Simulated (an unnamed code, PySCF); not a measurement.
Ga(F)2(OH)(SH2) (F₂GaH₃OS), SMILES S.[OH][Ga]([F])[F] (of its parts, which are bonded in the computed structure), neutral, multiplicity 1. Atoms are numbered in the order given.

```xyz
8

Ga     0.4040     0.1829    -0.3172
F      0.9818     1.5408     0.6283
F      1.1725    -1.3682    -0.0040
O     -0.2882     0.4577    -1.9377
H     -0.1899     1.3661    -2.2411
S     -1.7286    -0.5928     0.8249
H     -2.2643    -0.8160    -0.3980
H     -1.1698    -1.8240     0.8954
```

Geometry optimised at PBE0-D3(BJ)/def2-SVP. The structure was generated by enumeration; whether it is a known compound was not checked. Other conformers were not sampled.

Two levels are set side by side: PBE-D3(BJ)/def2-SVP (unnamed code) and PBE0-D3(BJ)/def2-SVP (unnamed code). Each level has its own optimised geometry; the coordinates shown are those of the second. Frequencies come from the Hessian of PySCF at each geometry. Differences are taken from unrounded values.

```tsv
quantity	PBE0-D3(BJ)	PBE-D3(BJ)	PBE-D3(BJ) minus PBE0-D3(BJ)
mean bond length (Å)	1.644	1.664	0.020
bond Ga1–F2 (Å)	1.753	1.770	0.018
bond Ga1–F3 (Å)	1.759	1.781	0.022
bond Ga1–O4 (Å)	1.783	1.804	0.020
bond Ga1–S6 (Å)	2.541	2.583	0.042
bond O4–H5 (Å)	0.963	0.975	0.013
bond S6–H7 (Å)	1.354	1.365	0.012
bond S6–H8 (Å)	1.354	1.368	0.014
highest harmonic wavenumber (cm⁻¹)	3916	3732	-183
mean harmonic wavenumber (cm⁻¹)	870	836	-34
zero-point energy (kcal/mol)	22.39	21.51	-0.89
```

Exact exchange shortens and stiffens bonds; PBE has none. Differences between two approximate levels are no errors against the true value.
